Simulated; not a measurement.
The structure below was handed to an optimiser as a first guess. AlGaBr6, start arrangement: two monomers face to face.

```xyz
8

Al     0.0000     0.0000    -1.7150
Ga     0.0000     0.0000     1.7150
Br     2.4100     0.0000    -1.7150
Br    -1.2050     2.0871    -1.7150
Br    -1.2050    -2.0871    -1.7150
Br     1.2100     2.0958     1.7150
Br    -2.4200     0.0000     1.7150
Br     1.2100    -2.0958     1.7150
```
Charge 0, spin multiplicity 1.

Question: What does the optimisation end at, by PBE0/def2-SVP, restricted as run?

Answer: After 10 energy evaluations the energy has fallen by 1.25 eV and the intended bonds are there. The end point (C3v): no bound minimum reached, the pieces drift apart (imaginary modes left, in cm⁻¹: 14i, 14i; the symmetry of the start may hold them in an orientation that does not bind).

Final geometry:
```xyz
8

Al    -0.0010     0.0000    -2.4758
Ga     0.0010     0.0000     2.4778
Br     2.2314     0.0000    -2.4542
Br    -1.1171     1.9333    -2.4553
Br    -1.1171    -1.9333    -2.4553
Br     1.1331     1.9612     2.4564
Br    -2.2633     0.0000     2.4499
Br     1.1331    -1.9612     2.4564
```

Another start of this set ends 1.02 eV lower at this level (three-dimensional, 8 bonds (1 Al with 4 neighbours, 4 Br with 1 neighbour, 2 Br with 2 neighbours, 1 Ga with 4 neighbours); C2v). Distances between the pieces and their soft modes are only loosely converged. Bonds are judged by distance (1.2 times the sum of covalent radii, 1.32 for bridging hydrogen, 1.5 where pieces are held stiffly; atoms across a flat four-ring of two O, N, S or halogen bridges, and doubly bridged s-block atoms, are not joined).
